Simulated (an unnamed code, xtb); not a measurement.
One start relaxed at several levels (xtb for GFN2-xTB, else the unnamed code in def2-TZVP; the unnamed code runs restricted): Al(Me)3 (intended: SMILES [CH3][Al]([CH3])[CH3]), every atom displaced at random, sigma 0.10 A.

```xyz
13

Al    -0.0506     0.1060    -0.0567
C      1.5011    -1.3348     0.3592
H      1.8293    -1.9204    -0.3451
H      0.8823    -2.3851     0.9048
H      2.2009    -1.0073     1.0926
C     -1.9251    -0.4100    -0.2808
H     -2.2228    -0.4806    -1.1960
H     -2.7032     0.2782     0.6297
H     -2.0702    -1.4593     0.1422
C      0.5383     1.7371    -0.1390
H     -0.4058     2.4912    -0.2564
H      0.9169     1.9698    -1.3469
H      1.5091     2.4152     0.4925
```
Charge 0, spin multiplicity 1.

Bonds are judged by distance (1.2 times the sum of covalent radii, 1.32 for bridging hydrogen, 1.5 where pieces are held stiffly; atoms across a flat four-ring of two O, N, S or halogen bridges, and doubly bridged s-block atoms, are not joined).

```json
[
 {"level": "GFN2-xTB", "first stationary point": "minimum", "lowering from it (kcal/mol)": "0.0", "final structure": "same bonds", "point group": "C3h", "Al–C bonds (Å)": "1.995", "C–H bonds (Å)": "1.095", "lowest mode (cm⁻¹)": "43", "rough cost (core-s, shared machine)": "-"},
 {"level": "PBE", "first stationary point": "minimum", "lowering from it (kcal/mol)": "0.0", "final structure": "same bonds", "point group": "C1", "Al–C bonds (Å)": "1.971", "C–H bonds (Å)": "1.100 to 1.104", "lowest mode (cm⁻¹)": "25", "rough cost (core-s, shared machine)": "500"},
 {"level": "PBE0", "first stationary point": "minimum", "lowering from it (kcal/mol)": "0.0", "final structure": "same bonds", "point group": "C1", "Al–C bonds (Å)": "?", "C–H bonds (Å)": "?", "lowest mode (cm⁻¹)": "26", "rough cost (core-s, shared machine)": "700"}
]
```

Q: Estimate the withheld PBE0 entries.

A: 
- PBE0, Al–C bonds (Å): 1.960
- PBE0, C–H bonds (Å): 1.093 to 1.097
